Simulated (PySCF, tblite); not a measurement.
Parent: `[F:1][C:2]([F:3])([F:4])[c:5]1[cH:6][s:7][n:8][n:9]1`, C3HF3N2S.

Structures optimised with GFN2-xTB, isolated species. One conformer each, not checked by frequencies here.

| coordinate of the parent | value |
| --- | --- |
| F1–C2 | 1.338 Å |
| C2–F3 | 1.338 Å |
| C2–F4 | 1.344 Å |
| C2–C5 | 1.497 Å |
| C5–C6 | 1.378 Å |
| C6–S7 | 1.700 Å |
| S7–N8 | 1.656 Å |
| N8–N9 | 1.250 Å |
| C5–N9 | 1.345 Å |
| F1–C2–F3 | 107.0° |
| F1–C2–F4 | 106.7° |
| F1–C2–C5 | 112.4° |
| F3–C2–F4 | 106.7° |
| F3–C2–C5 | 112.4° |
| F4–C2–C5 | 111.2° |
| C2–C5–C6 | 126.4° |
| C2–C5–N9 | 120.6° |
| C6–C5–N9 | 113.0° |
| C5–C6–S7 | 107.5° |
| C6–S7–N8 | 91.5° |
| S7–N8–N9 | 113.7° |
| C5–N9–N8 | 114.4° |

Question: How does the shared frame change in `[CH3:1][CH:2]([CH3:3])[c:4]1[s:5][n:6][n:7][c:8]1[C:9]([F:10])([F:11])[F:12]` with C1–C2–C4–S5 61°, C6H7F3N2S? Atoms pair as F1 = F10, C2 = C9, F3 = F12, F4 = F11, C5 = C8, C6 = C4, S7 = S5, N8 = N6, N9 = N7 (parent first).

Answer: 
```json
{"parent": "F1–C2", "relative": "F10–C9", "value in the relative": "1.349 Å", "change": "+0.011"}
{"parent": "C2–F3", "relative": "C9–F12", "value in the relative": "1.328 Å", "change": "-0.010"}
{"parent": "C2–F4", "relative": "C9–F11", "value in the relative": "1.349 Å", "change": "+0.005"}
{"parent": "C2–C5", "relative": "C9–C8", "value in the relative": "1.494 Å", "change": "-0.003"}
{"parent": "C5–C6", "relative": "C8–C4", "value in the relative": "1.384 Å", "change": "+0.006"}
{"parent": "C6–S7", "relative": "C4–S5", "value in the relative": "1.715 Å", "change": "+0.015"}
{"parent": "S7–N8", "relative": "S5–N6", "value in the relative": "1.656 Å", "change": "0.000"}
{"parent": "N8–N9", "relative": "N6–N7", "value in the relative": "1.251 Å", "change": "+0.001"}
{"parent": "C5–N9", "relative": "C8–N7", "value in the relative": "1.344 Å", "change": "-0.001"}
{"parent": "F1–C2–F3", "relative": "F10–C9–F12", "value in the relative": "107.1°", "change": "+0.1"}
{"parent": "F1–C2–F4", "relative": "F10–C9–F11", "value in the relative": "105.5°", "change": "-1.2"}
{"parent": "F1–C2–C5", "relative": "F10–C9–C8", "value in the relative": "111.7°", "change": "-0.7"}
{"parent": "F3–C2–F4", "relative": "F12–C9–F11", "value in the relative": "107.0°", "change": "+0.3"}
{"parent": "F3–C2–C5", "relative": "F12–C9–C8", "value in the relative": "113.3°", "change": "+0.9"}
{"parent": "F4–C2–C5", "relative": "F11–C9–C8", "value in the relative": "111.7°", "change": "+0.5"}
{"parent": "C2–C5–C6", "relative": "C9–C8–C4", "value in the relative": "125.2°", "change": "-1.2"}
{"parent": "C2–C5–N9", "relative": "C9–C8–N7", "value in the relative": "121.0°", "change": "+0.4"}
{"parent": "C6–C5–N9", "relative": "C4–C8–N7", "value in the relative": "113.8°", "change": "+0.8"}
{"parent": "C5–C6–S7", "relative": "C8–C4–S5", "value in the relative": "106.3°", "change": "-1.2"}
{"parent": "C6–S7–N8", "relative": "C4–S5–N6", "value in the relative": "91.9°", "change": "+0.4"}
{"parent": "S7–N8–N9", "relative": "S5–N6–N7", "value in the relative": "113.6°", "change": "-0.1"}
{"parent": "C5–N9–N8", "relative": "C8–N7–N6", "value in the relative": "114.5°", "change": "+0.1"}
```

Of the parent's bonds, C6–S7 changes most (+0.015 Å). Bonds of the relative outside the shared frame: C1–C2 1.531, C2–C3 1.531, C2–C4 1.488 Å. Point group Cs → Cs.

All values are computed, not measured.

Time and hardware: wall time 23 s, on one thread of Arm Neoverse V2 (where recorded). Some hosts were shared with other jobs.
